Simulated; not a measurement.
Reactions of CH₄BBrO, SMILES `CB(O)Br`.

Calculated with an electronic-structure code (gas phase, PBE0-D4/def2-TZVP geometries, no zero-point term in ΔE). CCSD(T)/CBS is the MP2 limit (def2-TZVPP, def2-QZVPP) plus CCSD(T) − MP2 in def2-TZVPP, frozen cores. This one scheme is used for every species. DFT in def2-TZVPP. No spin–orbit coupling; open shells (•) take unrestricted orbitals. Elements past krypton have def2 core potentials. For Br, I, In, Se outer-core shells are correlated without core-valence functions, which leaves a few kJ/mol of doubt a bond. Scalar relativity is left out up to krypton. Each species was taken in one conformer, which may not be the lowest.

```
                                                   reaction  PBE-D4 (kJ/mol)
                         `CB(O)Br` + HCl → `CB(Cl)Br` + H₂O               52
                       `CB(O)Br` + CH₃OH → `COB(O)Br` + CH₄             -117
  `CB(O)Br` + `CS[Si]O[SiH3]` → `CSB(C)Br` + `O[Si]O[SiH3]`                9
            `CB(O)Br` + `ClC=[Se]` → `CB(O)C=[Se]` + `ClBr`              150
                                        `CB(O)Br` → `COBBr`              108
                                        `CB(O)Br` → `OCBBr`              237
`CB(O)Br` + `C[O][InH][Br]` → `OB(Br)Br` + `C[O][InH][CH3]`              102
                           `CB(O)Br` → `O[B]Br`• + `[CH3]`•              454
          `CB(O)Br` + `FC[SiH2]I` → `OB(F)Br` + `CC[SiH2]I`             -178
                       `CB(O)Br` + CH₃SH → `CSB(C)Br` + H₂O               43
```

Task: Give the CCSD(T)/CBS values in the same order. (Best estimate.)

Result: Computed: 52, -120, -1, 148, 109, 245, 108, 465, -190, 44 kJ/mol.

Largest T1 diagnostic: 0.015, for `C[O][InH][CH3]`.

Wall times of runs on species here (2 to 11 atoms): PBE-D4/def2-TZVPP single point (24 runs), 0.25 to 4.1 s each; PBE0-D4/def2-TZVP vibrational analysis (20 runs), 0.8 s to 3.1 min each. They ran on 2 to 4 threads of various AMD EPYC, Arm Neoverse and Intel Xeon processors (where recorded). Some hosts were shared with other jobs. The program was a development build.
